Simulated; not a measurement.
All-electron atom: Fe in [Ar] 3d5 4s2 5s1 (not the ground configuration). Calculated with a radial shooting solver on a logarithmic mesh with Libxc functionals: non-relativistic Kohn-Sham, r2SCAN, spin-polarised, spherical densities, point nucleus; open shells are filled with parallel spins first; meta-GGA in the generalised Kohn-Sham scheme.

Local quantities along the radius. ELF = 1/(1 + alpha^2) is the electron localisation function; alpha = (tau - tau_W)/tau_unif compares the Pauli kinetic energy density with that of the uniform gas (summed over spins); s = |grad rho|/(2 (3 pi^2)^(1/3) rho^(4/3)) is the reduced gradient; 4 pi r^2 rho is in e/bohr.

r (bohr),ELF,alpha,s,4 pi r^2 rho
0.001934,1.000,0.01443,0.3803,0.5066
0.0026,1.000,0.01512,0.3847,0.8846
0.003524,1.000,0.01613,0.3908,1.549
0.004738,1.000,0.01756,0.3990,2.628
0.006421,1.000,0.01976,0.4105,4.423
0.008633,0.999,0.02309,0.4261,7.129
0.01161,0.999,0.02849,0.4478,11.05
0.01573,0.999,0.03817,0.4791,16.39
0.02115,0.997,0.05609,0.5223,22.43
0.02866,0.991,0.09534,0.5851,28.09
0.03853,0.966,0.1881,0.6675,31.05
0.05181,0.840,0.4364,0.7569,30.00
0.07021,0.469,1.064,0.7632,26.09
0.0944,0.275,1.623,0.5295,24.34
0.1279,0.470,1.061,0.2994,28.59
0.172,0.762,0.5582,0.3524,34.37
0.2313,0.821,0.4667,0.5515,31.98
0.3134,0.519,0.9630,0.8006,20.38
0.4214,0.171,2.199,0.5319,12.97
0.5711,0.558,0.8899,0.2132,15.18
0.7678,0.799,0.5013,0.4260,16.06
1.032,0.714,0.6326,0.7352,10.35
1.399,0.349,1.365,1.077,4.293
1.881,0.193,2.044,1.011,1.885
2.549,0.552,0.9010,1.063,1.087
3.427,0.399,1.227,1.723,0.4892
4.608,0.033,5.402,1.553,0.1877
6.245,0.913,0.3087,0.6067,0.1869
8.396,0.999,0.02301,1.496,0.1460
11.38,1.000,0.001598,3.752,0.04314
15.3,1.000,0.0001370,11.26,0.004178
20.57,1.000,9.103e-06,46.83,0.0001129

On this mesh the ELF has minima near r = 0.094, 0.42, 1.9, 4.6 bohr, which separate the shells, and maxima near 0.23 (0.82), 0.77 (0.80), 2.9 (0.66).

Run time: the run behind this needed 0.38 s of wall time on one thread of Arm Neoverse N1. The host was shared with other jobs, which can slow a run.
